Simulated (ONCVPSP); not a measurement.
## Pseudopotential generation for Pd: ONCV, PBE, scalar-relativistic.

Input for ONCVPSP 4.0.1:

```
# ATOM AND REFERENCE CONFIGURATION
# atsym  z   nc   nv     iexc    psfile
  Pd 46.00    6    3        4      upf
#
#   n    l    f
    1    0    2.00
    2    0    2.00
    2    1    6.00
    3    0    2.00
    3    1    6.00
    3    2   10.00
    4    0    2.00
    4    1    6.00
    4    2   10.00
#
# PSEUDOPOTENTIAL AND OPTIMIZATION
# lmax
    2
#
#   l,   rc,      ep,       ncon, nbas, qcut
    0    1.50    0.00    4    9    8.40
    1    1.30    0.00    4    9   12.50
    2    1.55    0.00    3    7    9.40
#
# LOCAL POTENTIAL
# lloc, lpopt,  rc(5),   dvloc0
    4    3    0.95    0.00
#
# VANDERBILT-KLEINMAN-BYLANDER PROJECTORs
# l, nproj, debl
    0    3    0.60
    1    2    2.60
    2    3    2.80
#
# MODEL CORE CHARGE
# icmod, fcfact, rcfact
    0    0.00    0.00
#
# LOG DERIVATIVE ANALYSIS
# epsh1, epsh2, depsh
   -5.00    5.00    0.04
#
# OUTPUT GRID
# rlmax, drl
    6.00    0.01
#
# TEST CONFIGURATIONS
# ncnf
    4
# nvcnf
#   n    l    f
    3
    4    0    2.00
    4    1    6.00
    4    2    9.00
#
    3
    4    0    2.00
    4    1    6.00
    4    2    8.00
#
    3
    4    0    2.00
    4    1    6.00
    4    2    7.00
#
    3
    4    0    1.00
    4    1    6.00
    4    2   10.00
#
```

Command:

```bash
oncvpsp.x < Pd.dat > Pd.out
```

Output (shortened: citation, most of the input echo, consistency checks and plot data are left out):

```
ONCVPSP  (Optimized Norm-Conservinng Vanderbilt PSeudopotential)
scalar-relativistic version 4.0.1

#   n    l    f        energy (Ha)
    1    0    2.00    -8.8809807E+02
    2    0    2.00    -1.2966141E+02
    2    1    6.00    -1.1624568E+02
    3    0    2.00    -2.3374806E+01
    3    1    6.00    -1.8965080E+01
    3    2   10.00    -1.1962057E+01
    4    0    2.00    -3.1358850E+00
    4    1    6.00    -1.8815280E+00
    4    2   10.00    -1.4875187E-01

Reference configufation results
  iterations    33
  all-electron total energy (Ha)   -5.04589139D+03

Begin loop to  construct optimized pseudo wave functions
and semi-local pseudopoentials for all angular momenta

WARNING wellstate: negative energy specified for n= 5 l=  0
WARNING scattering state with energy  0.25000000
WARNING will be used for the first projector

   Wellstate for l =  0  n =  6
     eigenvalue =   0.2500
     asymptotic potential =   0.7500
     half-point radius =  8.3664

   Wellstate for l =  0  n =  6
     eigenvalue =   0.8500
     asymptotic potential =   1.3500
     half-point radius =  4.3885

Calculating optimized projector #   1

 for l=   0

    Fraction of norm inside rc  0.941314
    Optimizing pswf for qcut=   8.40 a_B^-1,  ecut=  35.31 Ha
    Residual kinetic energy error=  2.80D-06 Ha

    Energy error per electron        Cutoff
         Ha          eV             Ha
         0.01000     0.27211       19.66
         0.00100     0.02721       25.40
         0.00010     0.00272       29.50
         0.00001     0.00027       33.44

Calculating optimized projector #   2

 for l=   0

    Fraction of norm inside rc  0.024476
    Optimizing pswf for qcut=   8.40 a_B^-1,  ecut=  35.31 Ha
    Residual kinetic energy error=  1.19D-06 Ha

    Energy error per electron        Cutoff
         Ha          eV             Ha
         0.01000     0.27211       10.53
         0.00100     0.02721       20.96
         0.00010     0.00272       26.99
         0.00001     0.00027       31.54

Calculating optimized projector #   3

 for l=   0

    Fraction of norm inside rc  0.053899
    Optimizing pswf for qcut=   8.40 a_B^-1,  ecut=  35.31 Ha
    Residual kinetic energy error=  3.34D-06 Ha

    Energy error per electron        Cutoff
         Ha          eV             Ha
         0.01000     0.27211       15.92
         0.00100     0.02721       23.77
         0.00010     0.00272       29.06
         0.00001     0.00027       33.50

   Wellstate for l =  1  n =  5
     eigenvalue =   0.7185
     asymptotic potential =   1.2185
     half-point radius =  2.5949

Calculating optimized projector #   1

 for l=   1

    Fraction of norm inside rc  0.779459
    Optimizing pswf for qcut=  12.50 a_B^-1,  ecut=  78.08 Ha
    Residual kinetic energy error=  1.35D-08 Ha

    Energy error per electron        Cutoff
         Ha          eV             Ha
         0.01000     0.27211       34.10
         0.00100     0.02721       45.64
         0.00010     0.00272       54.98
         0.00001     0.00027       62.35

Calculating optimized projector #   2

 for l=   1

    Fraction of norm inside rc  0.085791
    Optimizing pswf for qcut=  12.50 a_B^-1,  ecut=  78.08 Ha
    Residual kinetic energy error=  7.28D-09 Ha

    Energy error per electron        Cutoff
         Ha          eV             Ha
         0.01000     0.27211       27.06
         0.00100     0.02721       41.95
         0.00010     0.00272       52.47
         0.00001     0.00027       61.02

   Wellstate for l =  2  n =  6
     eigenvalue =   2.6512
     asymptotic potential =   3.1512
     half-point radius =  3.3863

   Wellstate for l =  2  n =  7
     eigenvalue =   5.4512
     asymptotic potential =   5.9512
     half-point radius =  3.1492

Calculating optimized projector #   1

 for l=   2

    Fraction of norm inside rc  0.584647
    Optimizing pswf for qcut=   9.40 a_B^-1,  ecut=  44.17 Ha
    Residual kinetic energy error=  2.64D-07 Ha

    Energy error per electron        Cutoff
         Ha          eV             Ha
         0.01000     0.27211       22.25
         0.00100     0.02721       28.72
         0.00010     0.00272       34.12
         0.00001     0.00027       38.22

Calculating optimized projector #   2

 for l=   2

    Fraction of norm inside rc  0.088842
    Optimizing pswf for qcut=   9.40 a_B^-1,  ecut=  44.17 Ha
    Residual kinetic energy error=  9.08D-07 Ha

    Energy error per electron        Cutoff
         Ha          eV             Ha
         0.01000     0.27211       22.58
         0.00100     0.02721       29.62
         0.00010     0.00272       35.52
         0.00001     0.00027       40.06

Calculating optimized projector #   3

 for l=   2

    Fraction of norm inside rc  0.096785
    Optimizing pswf for qcut=   9.40 a_B^-1,  ecut=  44.17 Ha
    Residual kinetic energy error=  6.17D-06 Ha

    Energy error per electron        Cutoff
         Ha          eV             Ha
         0.01000     0.27211       26.06
         0.00100     0.02721       33.01
         0.00010     0.00272       38.50
         0.00001     0.00027       43.32

Construct Vanderbilt / Kleinmman-Bylander projectors

B matrix Hermiticity error, ll=   0
   1   2   -2.8030E-04
   1   3   -4.7489E-04
   2   3   -1.5920E-05

  Orthonormal projector coefficients  2.2944E+01  7.1573E+00  1.4292E+00

B matrix Hermiticity error, ll=   1
   1   2    4.3252E-04

  Orthonormal projector coefficients  1.1904E+01  1.6202E+00

B matrix Hermiticity error, ll=   2
   1   2   -2.9082E-04
   1   3    4.5205E-04
   2   3    1.8911E-04

  Orthonormal projector coefficients  7.7292E+00  3.3314E+00  7.0524E-01

Pseudoatom total energy -127.656642

Diagnostic tests using Vanderbilt-Kleinman-Bylander pseudopotentials
  1 or more projectors used as specified by nproj input data

   l    rcore       rmatch      e in        delta e   norm test  slope test

   0   1.5052756   1.5509790  -3.1358850   0.0000034   1.0002113   1.0002008
   0   1.5052756   1.5509790   0.2500000   0.0000298   1.0003287   1.0003287
   0   1.5052756   1.5509790   0.8500000   0.0000417   1.0003198   1.0003198

   1   1.3039606   1.3435517  -1.8815280  -0.0000133   1.0001704   1.0001946
   1   1.3039606   1.3435517   0.7184720   0.0000241   1.0004327   1.0004327

   2   1.5509790   1.5980701  -0.1487519   0.0000388   1.0001201   1.0002406
   2   1.5509790   1.5980701   2.6512481   0.0000730   1.0003273   1.0003273
   2   1.5509790   1.5980701   5.4512481   0.0004417   1.0003135   1.0003135

 Testing for bound ghosts
   n   l    E NL Schr. Eq   E Basis Diag.   E Cutoff

   1   0       -3.135882       -3.135881    198.33

   2   1       -1.881541       -1.881419    232.67

   3   2       -0.148713       -0.141619    143.11

 Testing for highly-localized positive-energy ghosts
       l    <radius>/rc     E Basis Diag.   E Cutoff

       0        0.465098       18.022905    198.33  WARNING - GHOST(+)

Test configuration 0

   n   l     f        eae           eps        diff
   1   0  2.0000 -888.09806789
   2   0  2.0000 -129.66141268
   2   1  6.0000 -116.24568379
   3   0  2.0000  -23.37480635
   3   1  6.0000  -18.96507966
   3   2 10.0000  -11.96205705
   4   0  2.0000   -3.13588497   -3.13588156    3.41D-06
   4   1  6.0000   -1.88152800   -1.88154134   -1.33D-05
   4   2 10.0000   -0.14875187   -0.14871311    3.88D-05

    Total energies and differences
      AE_ref= -5.04589139D+03  AE_tst= -5.04589139D+03  dif=  0.00D+00
      PS_ref= -1.27656642D+02  PS_tst= -1.27656642D+02  dif=  3.69D-13
      PSP excitation error= -3.69D-13

Test configuration 1

   n   l     f        eae           eps        diff
   1   0  2.0000 -888.51456186
   2   0  2.0000 -130.08003669
   2   1  6.0000 -116.66409995
   3   0  2.0000  -23.79386541
   3   1  6.0000  -19.38414227
   3   2 10.0000  -12.38120523
   4   0  2.0000   -3.55297633   -3.55273759    2.39D-04
   4   1  6.0000   -2.29556440   -2.29551728    4.71D-05
   4   2  9.0000   -0.53705891   -0.53701567    4.32D-05

    Total energies and differences
      AE_ref= -5.04589139D+03  AE_tst= -5.04555641D+03  dif=  3.35D-01
      PS_ref= -1.27656642D+02  PS_tst= -1.27321706D+02  dif=  3.35D-01
      PSP excitation error=  4.58D-05

Test configuration 2

   n   l     f        eae           eps        diff
   1   0  2.0000 -889.03136842
   2   0  2.0000 -130.60102612
   2   1  6.0000 -117.18479811
   3   0  2.0000  -24.31259753
   3   1  6.0000  -19.90287743
   3   2 10.0000  -12.90042856
   4   0  2.0000   -4.06011143   -4.05975714    3.54D-04
   4   1  6.0000   -2.79643687   -2.79627400    1.63D-04
   4   2  8.0000   -1.00419901   -1.00411634    8.27D-05

    Total energies and differences
      AE_ref= -5.04589139D+03  AE_tst= -5.04479134D+03  dif=  1.10D+00
      PS_ref= -1.27656642D+02  PS_tst= -1.26556647D+02  dif=  1.10D+00
      PSP excitation error=  5.23D-05

Test configuration 3

psatom: WARNING lschvkbb convergence error n,l,iter=   3   2   3
ea(ii),et,emin,emax -1.487131E-01 -1.635844E-01 -1.635844E-01 -1.635844E-01
run_config: WARNING for fully non-local PS atom, stg. 1
 WARNING no output for configuration 4

Test configuration 4

   n   l     f        eae           eps        diff
   1   0  2.0000 -888.68615876
   2   0  2.0000 -130.20776999
   2   1  6.0000 -116.79453313
   3   0  2.0000  -23.91880020
   3   1  6.0000  -19.50888895
   3   2 10.0000  -12.50406015
   4   0  1.0000   -3.61803098   -3.62523024   -7.20D-03
   4   1  6.0000   -2.35259883   -2.35560547   -3.01D-03
   4   2 10.0000   -0.57170753   -0.57150831    1.99D-04

    Total energies and differences
      AE_ref= -5.04589139D+03  AE_tst= -5.04252633D+03  dif=  3.37D+00
      PS_ref= -1.27656642D+02  PS_tst= -1.24286799D+02  dif=  3.37D+00
      PSP excitation error= -4.79D-03
```

The run took about 4 s on one core of a shared server CPU.
